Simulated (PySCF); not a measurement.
Ranking problems on computed properties.

All species are isolated and taken at one optimised geometry, non-relativistic unless stated. Electronic properties by PySCF.

The conformers computed, where there is a choice (atom-mapped SMILES and torsion angles):
- `[CH3:1][C:2](=[O:3])[CH2:4][P:5]([CH3:6])[CH2:7][PH2:8]`: C1–C2–C4–P5 -154°, C2–C4–P5–C6 167°, C4–P5–C7–P8 60°, H–P8–C7–P5 64°, H–P8–C7–P5 159°
- `[CH2:1]=[CH:2][CH2:3]/[C:4]([CH3:5])=[C:6](\[CH3:7])[O:8][GeH3:9]`: C1–C2–C3–C4 125°, C2–C3–C4–C5 95°, C4–C6–O8–Ge9 -132°
- `[CH2:1]=[C:2]([CH2:3]/[CH:4]=[CH:5]\[CH2:6][CH3:7])[O:8][GeH3:9]`: C1–C2–C3–C4 -113°, C2–C3–C4–C5 -93°, C4–C5–C6–C7 -118°, C1–C2–O8–Ge9 8°
- `[CH2:1]=[CH:2][CH2:3]/[C:4]([CH3:5])=[C:6](/[CH3:7])[O:8][GeH3:9]`: C1–C2–C3–C4 -116°, C2–C3–C4–C5 76°, C4–C6–O8–Ge9 -136°
- `[CH3:1][C@H:2]1[CH2:3][C@@:4]2([CH2:5][C@@H:6]2[O:7][GeH3:8])[CH2:9]1`: C5–C6–O7–Ge8 -163°
- `[CH3:1][C@@H:2]1[CH2:3][C@@H:4]([O:5][GeH3:6])[C:7]12[CH2:8][CH2:9]2`: C3–C4–O5–Ge6 -159°

The conformers of `[GeH3][O][C@@H]1CC[C@@H]2C[C@@H]2C1` and `[GeH3][O][C@H]1CCCC12CC2` aren't listed.

Question: Rank by static isotropic polarisability, lowest first (B3LYP/def2-SVPD at PBE0-D3(BJ)/def2-SVP geometries).
A. `C=C(C/C=C\CC)[O][GeH3]`
B. `C=CC/C(C)=C(/C)[O][GeH3]`
C. `CC(=O)CP(C)CP`
D. `C=CC/C(C)=C(\C)[O][GeH3]`

Answer: C (119.1 au), A (123.0 au), D (124.7 au), B (126.9 au).

Question: Rank by electronic spatial extent ⟨r²⟩ about the centre of nuclear charge, highest first (B3LYP/def2-SVPD at PBE0-D3(BJ)/def2-SVP geometries).
A. `CC(=O)CP(C)CP`
B. `C[C@@H]1C[C@@H]([O][GeH3])C12CC2`
C. `C=CC/C(C)=C(/C)[O][GeH3]`
D. `C[C@H]1C[C@@]2(C[C@@H]2[O][GeH3])C1`
E. `C=CC/C(C)=C(\C)[O][GeH3]`

Answer: C (2507 bohr²), E (2438 bohr²), D (2188 bohr²), B (2124 bohr²), A (1671 bohr²).

Q: By how much do the two ends of that ranking differ?

A: By 836 bohr², between `C=CC/C(C)=C(/C)[O][GeH3]` and `CC(=O)CP(C)CP`.

Question: Rank by lowest triplet excitation (Tamm–Dancoff), highest first (TDA B3LYP/def2-SVPD at PBE0-D3(BJ)/def2-SVP geometries).
A. `[GeH3][O][C@@H]1CC[C@@H]2C[C@@H]2C1`
B. `C[C@@H]1C[C@@H]([O][GeH3])C12CC2`
C. `C=C(C/C=C\CC)[O][GeH3]`
D. `C=CC/C(C)=C(/C)[O][GeH3]`
E. `C[C@H]1C[C@@]2(C[C@@H]2[O][GeH3])C1`

Answer: A (5.86 eV), B (5.74 eV), E (5.39 eV), C (4.27 eV), D (3.97 eV).

Question: Rank by dipole moment, lowest first (B3LYP/def2-SVPD at PBE0-D3(BJ)/def2-SVP geometries).
A. `C[C@@H]1C[C@@H]([O][GeH3])C12CC2`
B. `CC(=O)CP(C)CP`
C. `[O]([GeH3])/C(=C(/C)CC=C)C`
D. `[C@H]1([C@]2(C1)C[C@@H](C)C2)[O][GeH3]`

Answer: A (0.90 D), D (1.28 D), C (1.98 D), B (3.58 D).

Q: Give the two extremes of that set in atomic units.

A: `C[C@@H]1C[C@@H]([O][GeH3])C12CC2`: 0.35 au; `CC(=O)CP(C)CP`: 1.41 au.

Question: Rank by HOMO–LUMO gap, lowest first (B3LYP/def2-SVPD at PBE0-D3(BJ)/def2-SVP geometries).
A. `C=CC/C(C)=C(/C)[O][GeH3]`
B. `C1[C@@H]2[C@H]1C[C@@H](CC2)[O][GeH3]`
C. `[GeH3][O][C@H]1CCCC12CC2`
D. `C=C(C/C=C\CC)[O][GeH3]`
E. `C[C@H]1C[C@@]2(C[C@@H]2[O][GeH3])C1`

Answer: A (5.55 eV), D (6.06 eV), E (6.56 eV), B (7.08 eV), C (7.25 eV).

Q: By how much do the two ends of that ranking differ?

A: By 1.70 eV, between `[GeH3][O][C@H]1CCCC12CC2` and `C=CC/C(C)=C(/C)[O][GeH3]`.

Question: Rank by lowest singlet excitation, highest first (TDDFT B3LYP/def2-SVPD at PBE0-D3(BJ)/def2-SVP geometries).
A. `C1C[C@H]([O][GeH3])C2(CC2)C1`
B. `CC(=O)CP(C)CP`
C. `[GeH3][O][C@@H]1CC[C@@H]2C[C@@H]2C1`
D. `C=CC/C(C)=C(/C)[O][GeH3]`

Answer: A (6.25 eV), C (6.14 eV), D (4.74 eV), B (4.46 eV).

Timing: 8 timed runs behind this (TDDFT B3LYP/def2-SVPD; inputs of 20 to 23 atoms) needed 3.9 to 12 min of wall time each (median 8.5 min), on one thread of various Arm Neoverse processors. The hosts were shared, so the times are rough.
